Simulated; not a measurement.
## Which is lower?

The two ends of one reaction step of CH7BOS, singlet (PBE0-D4/def2-TZVP).

A:

```json
{"atom": "B1", "x (Å)": "0.4405", "y (Å)": "-0.8093", "z (Å)": "-0.6294"}
{"atom": "S2", "x (Å)": "2.2715", "y (Å)": "-0.9310", "z (Å)": "-0.2568"}
{"atom": "H3", "x (Å)": "0.1280", "y (Å)": "-0.6696", "z (Å)": "-1.7782"}
{"atom": "H4", "x (Å)": "-0.1555", "y (Å)": "-1.6479", "z (Å)": "-0.0010"}
{"atom": "H5", "x (Å)": "0.7178", "y (Å)": "0.7671", "z (Å)": "0.7310"}
{"atom": "O6", "x (Å)": "0.0075", "y (Å)": "0.6243", "z (Å)": "0.0844"}
{"atom": "C7", "x (Å)": "-1.2945", "y (Å)": "0.6915", "z (Å)": "0.6784"}
{"atom": "H8", "x (Å)": "2.7383", "y (Å)": "-0.1474", "z (Å)": "-1.2426"}
{"atom": "H9", "x (Å)": "-1.4010", "y (Å)": "-0.0715", "z (Å)": "1.4507"}
{"atom": "H10", "x (Å)": "-1.4469", "y (Å)": "1.6905", "z (Å)": "1.0857"}
{"atom": "H11", "x (Å)": "-2.0058", "y (Å)": "0.5031", "z (Å)": "-0.1221"}
```

B:

```
11
angstrom
B -0.2787 -0.8751 -0.9325
S 2.5388 -0.4488 0.0301
H 0.1927 -1.0472 -2.0194
H -0.4215 -1.7682 -0.1401
H 2.2417 0.1876 1.1735
O -0.7735 0.3509 -0.6726
C -1.3628 0.6606 0.5700
H 2.4207 0.6761 -0.6918
H -1.4637 -0.2305 1.1969
H -0.7448 1.3982 1.0892
H -2.3489 1.0965 0.3967
```

Program: an electronic-structure code. Basis: def2-TZVPP. Cores are frozen in the correlated methods. B3LYP uses VWN-RPA correlation.

**Question.** Which structure is lower at CCSD(T), and by how much? (To be estimated.)

**Answer.** Computed: B, by 3.98 kcal/mol (electronic energy, against the other). By their contacts, A is CH₇BOS ([CH3][OH][BH2][SH]) and B is a complex of CH₅BO ([BH2][O][CH3]) + H₂S.

**Question.** Do the other methods give the same order? (Judge from chemistry; the calculation decides.)

**Answer.** The calculation gives: Not all: SPW92 gives the other order.

```json
{"method": "SPW92", "E(B) − E(A) (kcal/mol)": "3.49"}
{"method": "PBE-D4", "E(B) − E(A) (kcal/mol)": "-1.94"}
{"method": "BLYP-D4", "E(B) − E(A) (kcal/mol)": "-6.99"}
{"method": "r2SCAN-D4", "E(B) − E(A) (kcal/mol)": "-2.57"}
{"method": "B97M-V", "E(B) − E(A) (kcal/mol)": "-4.29"}
{"method": "PBE0-D4", "E(B) − E(A) (kcal/mol)": "-1.48"}
{"method": "B3LYP-D4", "E(B) − E(A) (kcal/mol)": "-6.20"}
{"method": "r2SCAN0-D4", "E(B) − E(A) (kcal/mol)": "-2.10"}
{"method": "BHLYP-D4", "E(B) − E(A) (kcal/mol)": "-6.18"}
{"method": "CAM-B3LYP-D4", "E(B) − E(A) (kcal/mol)": "-5.40"}
{"method": "wB97X-V", "E(B) − E(A) (kcal/mol)": "-3.63"}
{"method": "wB97M-V", "E(B) − E(A) (kcal/mol)": "-3.79"}
{"method": "B2PLYP", "E(B) − E(A) (kcal/mol)": "-5.49"}
{"method": "PBE-QIDH", "E(B) − E(A) (kcal/mol)": "-1.33"}
{"method": "RPA on PBE", "E(B) − E(A) (kcal/mol)": "-5.60"}
{"method": "HF", "E(B) − E(A) (kcal/mol)": "-11.59"}
{"method": "MP2", "E(B) − E(A) (kcal/mol)": "-2.39"}
{"method": "CCSD", "E(B) − E(A) (kcal/mol)": "-5.00"}
{"method": "CCSD(T)", "E(B) − E(A) (kcal/mol)": "-3.98"}
```

The T1 diagnostic stays at or below 0.013.

Labels in which every atom is bracketed show which atoms are joined, not bond orders.

For scale, one of the runs: CCSD(T)/def2-TZVPP, 233 basis functions, launched by `dft run in.yaml --threads 4 --pin off --events-out ev --progress --plain --max-ram 9574MiB`. The run took 2.1 min on 4 CPU threads of an Arm Neoverse N1 (shared host), with 4.2 GiB of host memory at its peak.
